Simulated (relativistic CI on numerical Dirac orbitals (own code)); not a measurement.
# Energy levels of Cf XXXVII

Calculated at this level of theory: Dirac-Coulomb-Breit CI, separate exchange-only KLI orbitals for each configuration, QED by a radiative potential, unscaled Slater integrals (own radial code, finite nucleus).

Configuration list (outside the closed core [Kr] 4d10): 4f14 5s2, 4f14 5s 5p, 4f14 5s 5d, 4f14 5s 5f, 4f14 5p 5d, 4f13 5s2 5p, 4f14 5s 5g, 4f13 5s2 5d, 4f14 5p2, 4f13 5p3, 4f13 5p2 5d, 4f14 5d2, 4f13 5p 5d2, 4f13 5d3, 4f14 5f2, 4f13 5p 5f2, 4f13 5d 5f2. Double excitations out of closed p, d and f shells are left out; levels of such configurations are missing from the list, as are those of other unlisted configurations, and high levels can miss mixing partners.

| No. | Configuration | Term | J | E (eV) | % | Lifetime (s) | jj configuration (%) |
| --- | --- | --- | --- | --- | --- | --- | --- |
| 1 | 4f14 5s2 | 1S | 0 | 0.000 | 100 |  | closed (100) |
| 2 | 4f14 5s 5p | 3P° | 0 | 71.899 | 100 |  | 5s 5p1/2 (100) |
| 3 | 4f14 5s 5p | 3P° | 1 | 77.769 | 73 | 4.35e-11 | 5s 5p1/2 (99) |
| 4 | 4f14 5p2 | 3P | 0 | 163.383 | 69 | 7.37e-12 | 5p1/2^2 (99) |
| 5 | 4f14 5s 5p | 3P° | 2 | 183.873 | 100 | 1.35e-07 | 5s 5p3/2 (100) |
| 6 | 4f14 5s 5p | 1P° | 1 | 195.868 | 73 | 8.93e-13 | 5s 5p3/2 (99) |
| 7 | 4f14 5p2 | 3P | 1 | 269.792 | 100 | 1.14e-12 | 5p1/2 5p3/2 (100) |
| 8 | 4f14 5p2 | 1D | 2 | 271.019 | 64 | 1.84e-12 | 5p1/2 5p3/2 (97) |
| 9 | 4f13 5s2 5p | 3D | 3 | 292.419 | 57 | 1.24e-08 | 4f7/2^7 5p1/2 (100) |
| 10 | 4f13 5s2 5p | 3G | 4 | 292.980 | 43 | 1.31e-02 | 4f7/2^7 5p1/2 (100) |
| 11 | 4f13 5s2 5p | 3G | 3 | 309.259 | 75 | 1.62e-07 | 4f5/2^5 4f7/2^8 5p1/2 (100) |
| 12 | 4f13 5s2 5p | 3F | 2 | 310.578 | 42 | 2.10e-11 | 4f5/2^5 4f7/2^8 5p1/2 (97) |
| 13 | 4f14 5s 5d | 3D | 1 | 313.879 | 100 | 6.28e-13 | 5s 5d3/2 (100) |
| 14 | 4f14 5s 5d | 3D | 2 | 316.913 | 75 | 5.91e-13 | 5s 5d3/2 (92) |
| 15 | 4f14 5s 5d | 3D | 3 | 334.354 | 100 | 1.92e-12 | 5s 5d5/2 (100) |
| 16 | 4f14 5s 5d | 1D | 2 | 339.806 | 72 | 1.74e-12 | 5s 5d5/2 (92) |
| 17 | 4f14 5p2 | 3P | 2 | 383.972 | 61 | 5.78e-13 | 5p3/2^2 (97) |
| 18 | 4f14 5p2 | 1S | 0 | 389.259 | 69 | 6.66e-13 | 5p3/2^2 (99) |
| 19 | 4f14 5p 5d | 3F° | 2 | 390.097 | 76 | 1.10e-11 | 5p1/2 5d3/2 (100) |
| 20 | 4f14 5p 5d | 3D° | 1 | 402.271 | 53 | 4.68e-13 | 5p1/2 5d3/2 (100) |
| 21 | 4f13 5s2 5p | 3G | 5 | 404.187 | 100 | 1.29e-07 | 4f7/2^7 5p3/2 (100) |
| 22 | 4f13 5s2 5p | 1D | 2 | 404.820 | 53 | 2.19e-09 | 4f7/2^7 5p3/2 (99) |
| 23 | 4f13 5s2 5p | 1F | 3 | 406.192 | 43 | 1.18e-08 | 4f7/2^7 5p3/2 (99) |
| 24 | 4f13 5s2 5p | 3F | 4 | 407.695 | 72 | 1.22e-07 | 4f7/2^7 5p3/2 (100) |
| 25 | 4f14 5p 5d | 3P° | 2 | 417.110 | 48 | 1.76e-12 | 5p1/2 5d5/2 (100) |
| 26 | 4f14 5p 5d | 3F° | 3 | 417.266 | 52 | 2.45e-12 | 5p1/2 5d5/2 (98) |
| 27 | 4f13 5s2 5p | 3D | 1 | 419.656 | 100 | 4.19e-09 | 4f5/2^5 4f7/2^8 5p3/2 (100) |
| 28 | 4f13 5s2 5p | 3G | 4 | 421.818 | 53 | 1.26e-07 | 4f5/2^5 4f7/2^8 5p3/2 (100) |
| 29 | 4f13 5s2 5p | 3F | 2 | 423.110 | 55 | 6.96e-09 | 4f5/2^5 4f7/2^8 5p3/2 (99) |
| 30 | 4f13 5s2 5p | 3F | 3 | 424.294 | 49 | 8.35e-08 | 4f5/2^5 4f7/2^8 5p3/2 (100) |
| 31 | 4f14 5s 5f | 3F° | 3 | 486.883 | 53 | 1.67e-12 | 5s 5f5/2 (89) |
| 32 | 4f14 5s 5f | 3F° | 2 | 488.321 | 98 | 1.07e-12 | 5s 5f5/2 (98) |
| 33 | 4f14 5s 5f | 3F° | 4 | 492.652 | 97 | 1.90e-12 | 5s 5f7/2 (97) |
| 34 | 4f14 5s 5f | 1F° | 3 | 494.829 | 47 | 1.20e-12 | 5s 5f7/2 (92) |
| 35 | 4f14 5p 5d | 3D° | 2 | 506.618 | 49 | 4.20e-13 | 5p3/2 5d3/2 (97) |
| 36 | 4f14 5p 5d | 3P° | 0 | 508.558 | 100 | 4.35e-13 | 5p3/2 5d3/2 (100) |
| 37 | 4f14 5p 5d | 3P° | 1 | 509.717 | 62 | 4.24e-13 | 5p3/2 5d3/2 (99) |
| 38 | 4f14 5p 5d | 3F° | 3 | 512.898 | 38 | 3.97e-13 | 5p3/2 5d3/2 (76) |
| 39 | 4f14 5p 5d | 3F° | 4 | 522.117 | 97 | 9.55e-13 | 5p3/2 5d5/2 (97) |
| 40 | 4f14 5p 5d | 3P° | 2 | 526.357 | 48 | 8.14e-13 | 5p3/2 5d5/2 (98) |
| 41 | 4f13 5s2 5d | 3P° | 2 | 532.741 | 64 | 6.29e-13 | 4f7/2^7 5d3/2 (98) |
| 42 | 4f13 5s2 5d | 3H° | 5 | 534.449 | 50 | 6.22e-13 | 4f7/2^7 5d3/2 (99) |
| 43 | 4f13 5s2 5d | 3F° | 3 | 536.154 | 42 | 6.12e-13 | 4f7/2^7 5d3/2 (99) |
| 44 | 4f14 5p 5d | 3D° | 3 | 536.847 | 48 | 5.04e-13 | 5p3/2 5d5/2 (87) |
| 45 | 4f13 5s2 5d | 3G° | 4 | 537.047 | 45 | 6.11e-13 | 4f7/2^7 5d3/2 (99) |
| 46 | 4f14 5p 5d | 1P° | 1 | 537.488 | 67 | 6.92e-13 | 5p3/2 5d5/2 (98) |
| 47 | 4f13 5s2 5d | 3H° | 4 | 551.008 | 85 | 6.24e-13 | 4f5/2^5 4f7/2^8 5d3/2 (98) |
| 48 | 4f13 5s2 5d | 3P° | 1 | 551.292 | 52 | 6.56e-13 | 4f5/2^5 4f7/2^8 5d3/2 (75) |
| 49 | 4f13 5s2 5d | 3F° | 2 | 552.371 | 59 | 6.29e-13 | 4f5/2^5 4f7/2^8 5d3/2 (97) |
| 50 | 4f13 5s2 5d | 3H° | 6 | 554.294 | 100 | 1.88e-12 | 4f7/2^7 5d5/2 (100) |
| 51 | 4f13 5s2 5d | 3G° | 3 | 554.393 | 71 | 6.16e-13 | 4f5/2^5 4f7/2^8 5d3/2 (98) |
| 52 | 4f13 5s2 5d | 1D° | 2 | 554.993 | 63 | 1.81e-12 | 4f7/2^7 5d5/2 (97) |
| 53 | 4f13 5s2 5d | 3F° | 4 | 557.241 | 62 | 1.83e-12 | 4f7/2^7 5d5/2 (99) |
| 54 | 4f13 5s2 5d | 1F° | 3 | 557.319 | 51 | 1.77e-12 | 4f7/2^7 5d5/2 (97) |
| 55 | 4f13 5s2 5d | 3G° | 5 | 557.760 | 82 | 1.84e-12 | 4f7/2^7 5d5/2 (99) |
| 56 | 4f13 5s2 5d | 1P° | 1 | 558.658 | 89 | 2.37e-13 | 4f7/2^7 5d5/2 (74) |
| 57 | 4f13 5s2 5d | 3P° | 0 | 568.635 | 100 | 1.92e-12 | 4f5/2^5 4f7/2^8 5d5/2 (100) |
| 58 | 4f13 5s2 5d | 3D° | 1 | 571.220 | 55 | 1.28e-12 | 4f5/2^5 4f7/2^8 5d5/2 (97) |
| 59 | 4f13 5s2 5d | 3H° | 5 | 571.920 | 49 | 1.88e-12 | 4f5/2^5 4f7/2^8 5d5/2 (99) |
| 60 | 4f13 5p3 | 3G | 5 | 572.033 | 52 |  | 4f7/2^7 5p3/2 (99) |
| 61 | 4f13 5p3 | 3D | 2 | 572.677 | 31 |  | 4f7/2^7 5p3/2 (99) |
| 62 | 4f13 5s2 5d | 3D° | 2 | 572.854 | 50 | 1.85e-12 | 4f5/2^5 4f7/2^8 5d5/2 (99) |
| 63 | 4f13 5p3 | 3F | 3 | 573.901 | 35 |  | 4f7/2^7 5p3/2 (99) |
| 64 | 4f13 5s2 5d | 3F° | 3 | 574.161 | 49 | 1.86e-12 | 4f5/2^5 4f7/2^8 5d5/2 (99) |
| 65 | 4f13 5s2 5d | 3G° | 4 | 574.612 | 53 | 1.84e-12 | 4f5/2^5 4f7/2^8 5d5/2 (99) |
| 66 | 4f13 5p3 | 3F | 4 | 575.450 | 50 |  | 4f7/2^7 5p3/2 (99) |
| 67 | 4f13 5p3 | 3D | 1 | 588.089 | 60 |  | 4f5/2^5 4f7/2^8 5p3/2 (99) |
| 68 | 4f13 5p3 | 3G | 4 | 590.248 | 26 |  | 4f5/2^5 4f7/2^8 5p3/2 (99) |
| 69 | 4f13 5p3 | 3F | 2 | 591.399 | 48 |  | 4f5/2^5 4f7/2^8 5p3/2 (98) |
| 70 | 4f13 5p3 | 3F | 3 | 592.621 | 33 |  | 4f5/2^5 4f7/2^8 5p3/2 (99) |

Energies count from the lowest computed level; ° marks odd parity; lifetimes are radiative, by E1, M1, E2, M2, E3 decay to levels of this space only; some are left blank where a channel outside the calculation adds to the decay or the decay crosses a small, uncertain gap. Filled j subshells are mostly left out of the jj labels.

The mean weight of the leading LS term, summed over parents, in these 70 levels is 65 %, and that of the leading jj configuration (from the same eigenvectors) 97 %, so jj coupling describes them better and the LS labels are nominal.

At this charge energies of transitions that change n are usually good to better than 1 %, and those within a shell (Δn = 0) to a few per cent.

LS names give the leading component of a level, which can be under half, so a name can repeat, a term be missing and a line seem to break the LS rules.

Run time: the calculation behind this took 2.5 s of wall time on one thread of Arm Neoverse V2. The host was shared with other jobs.
